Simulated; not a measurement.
Reactions of `[CH3][Al]([SiH3])[O][SiH3]`.

Isolated molecules relaxed with PBE0-D4/def2-TZVP; ΔE leaves out vibrations. CCSD(T)/CBS is the MP2 limit (def2-TZVPP, def2-QZVPP) plus CCSD(T) − MP2 in def2-TZVPP, frozen cores. This one scheme is used for every species. Functionals use def2-TZVPP. Elements past krypton have def2 core potentials. For Ge, In, Te outer-core shells are correlated without core-valence functions, which leaves a few kJ/mol of doubt a bond. Scalar relativity is left out up to krypton. One conformer a species, not always the lowest.

| reaction | CCSD(T)/CBS(def2) (kcal/mol) |
| --- | --- |
| `[CH3][Al]([SiH3])[O][SiH3]` + H₂ → `[CH3][AlH][SiH3]` + `O[SiH3]` | 36.6 |
| `[CH3][Al]([SiH3])[O][SiH3]` + `CC[TeH]` → `CC([SiH3])[TeH]` + `[CH3][Al]([OH])[SiH3]` | ? |
| `[CH3][Al]([SiH3])[O][SiH3]` + `[CH3][InH][CH2]O` → `[CH3][Al]([SiH3])[CH2]O` + `[CH3][InH][O][SiH3]` | 17.9 |
| `[CH3][Al]([SiH3])[O][SiH3]` + `OB(O)O` → `OB(O)O[SiH3]` + `[CH3][AlH][O][SiH3]` | ? |
| `[CH3][Al]([SiH3])[O][SiH3]` + BH₃ → `[BH2][Al]([SiH3])[O][SiH3]` + CH₄ | 5.6 |
| `[CH3][Al]([SiH3])[O][SiH3]` → `C[SiH2][AlH][O][SiH3]` | 3.0 |
| `[CH3][Al]([SiH3])[O][SiH3]` + `C#CBO` → `[CH3][Al]([SiH3])[BH]O` + `C#CO[SiH3]` | 85.9 |
| `[CH3][Al]([SiH3])[O][SiH3]` + `[OH][GeH2][OH]` → `[OH][GeH2][O][SiH3]` + `[CH3][Al]([OH])[SiH3]` | ? |
| `[CH3][Al]([SiH3])[O][SiH3]` + `N[Si](O)(F)Cl` → `CN[Si](O)(F)Cl` + `[SiH3][O][AlH][SiH3]` | 21.3 |
| `[CH3][Al]([SiH3])[O][SiH3]` + HCl → `[CH3][Al]([Cl])[O][SiH3]` + SiH₄ | -40.0 |

**Question.** Fill in the missing values. (Best estimate.)

**Answer.** Computed: `[CH3][Al]([SiH3])[O][SiH3]` + `CC[TeH]` → `CC([SiH3])[TeH]` + `[CH3][Al]([OH])[SiH3]`: +25.9 kcal/mol; `[CH3][Al]([SiH3])[O][SiH3]` + `OB(O)O` → `OB(O)O[SiH3]` + `[CH3][AlH][O][SiH3]`: -19.4 kcal/mol; `[CH3][Al]([SiH3])[O][SiH3]` + `[OH][GeH2][OH]` → `[OH][GeH2][O][SiH3]` + `[CH3][Al]([OH])[SiH3]`: +0.8 kcal/mol.

Largest T1 diagnostic: 0.015, for `C#CBO`.

Wall-clock times of runs on species here (2 to 14 atoms): PBE0-D4/def2-TZVPP single point (28 runs), 0.05 to 6.5 s each on 2 to 4 threads; CCSD(T)/def2-TZVPP single point (28 runs), 0.1 s to 13 min each on 2 to 4 threads, plus one NVIDIA H100 GPU for 2 of the runs. They ran on various AMD EPYC, Arm Neoverse and Intel Xeon processors (where recorded). Some hosts and some GPUs were shared, so the times are rough. The program was a development build.
